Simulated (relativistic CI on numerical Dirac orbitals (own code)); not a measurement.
Radial Dirac CI calculation of O²⁺.

Command:

```sh
python run_levels.py task.json out
```

Input:

```
atom O  Z=8  charge=2  electrons=6
nucleus A=16  rms_radius_fm=2.6991
hamiltonian dirac-coulomb  breit=on  qed=on  c_scale=0.8
orbitals kli  potential=per-configuration
slater_scale 1.2
correlation none
mixing on
grid step=0.0125 r_max=24.9
scf mixing=0.4 start=green max_iterations=150 tolerance=2e-08 node_fill=0.05
configurations
  [He] 2s2 2p2
  [He] 2s 2p3
end
```

Output:

```
SCF 1: [He] 2s2 2p2
 iter      energy (Ha)   residual   last orbital (Ha)
    1       -72.575887   6.86e-01     -2.72840
    2       -73.001070   3.44e-01     -2.30468
    3       -73.134608   9.57e-03     -1.97891
    4       -73.134798   6.55e-03     -1.98618
    5       -73.134869   2.21e-04     -1.98694
    6       -73.134869   2.69e-05     -1.98661
    7       -73.134868   1.00e-06     -1.98656
    8       -73.134868   1.44e-08     -1.98656
SCF 2: [He] 2s 2p3
 iter      energy (Ha)   residual   last orbital (Ha)
    1       -71.876378   7.39e-01     -2.72840
    2       -72.402434   3.62e-01     -2.25117
    3       -72.557792   1.19e-02     -1.89307
    4       -72.558032   6.54e-03     -1.90376
    5       -72.558140   6.26e-04     -1.91667
    6       -72.558141   7.50e-05     -1.91545
    7       -72.558142   2.16e-06     -1.91552
    8       -72.558142   4.85e-07     -1.91552
    9       -72.558142   1.59e-08     -1.91552
orbital energies (Ha): 1s -21.0340  2s -2.5491  2p1/2 -1.9896  2p3/2 -1.9866
configuration averages (Ha): Dirac-Coulomb, Breit, QED
  2s2 2p2                        -73.134868    0.011415    0.004975
  2s 2p3                         -72.558142    0.011334    0.004810
levels: no., configuration, term, J, E (cm-1), weight
   1 2s2 2p2                3P   0                0.0  1.00
   2 2s2 2p2                3P   1              178.4  1.00
   3 2s2 2p2                3P   2              484.6  1.00
   4 2s2 2p2                1D   2            27127.5  1.00
   5 2s 2p3                 5S*  2            28614.6  1.00
   6 2s2 2p2                1S   0            67391.6  1.00
   7 2s 2p3                 3D*  3           116326.7  1.00
   8 2s 2p3                 3D*  2           116371.3  1.00
   9 2s 2p3                 3D*  1           116383.7  1.00
  10 2s 2p3                 3P*  2           143050.4  1.00
  11 2s 2p3                 3P*  1           143050.6  1.00
  12 2s 2p3                 3P*  0           143068.5  1.00
  13 2s 2p3                 1D*  2           211885.2  1.00
  14 2s 2p3                 3S*  1           219672.0  1.00
lowest total energy -73.181050 Ha
end: converged
```

Against the reference input this run has: Slater scale 1.2, speed of light × 0.8. The reference run ends at -73.142722 Ha with Breit and QED terms. With a changed speed of light or nuclear radius the levels are not those of the real ion, and the QED model is not rescaled.

With so few configurations and no correlation, terms lie too far apart (by 10 to 50 % or more near neutrality), their order can be wrong, and levels of other configurations are missing.
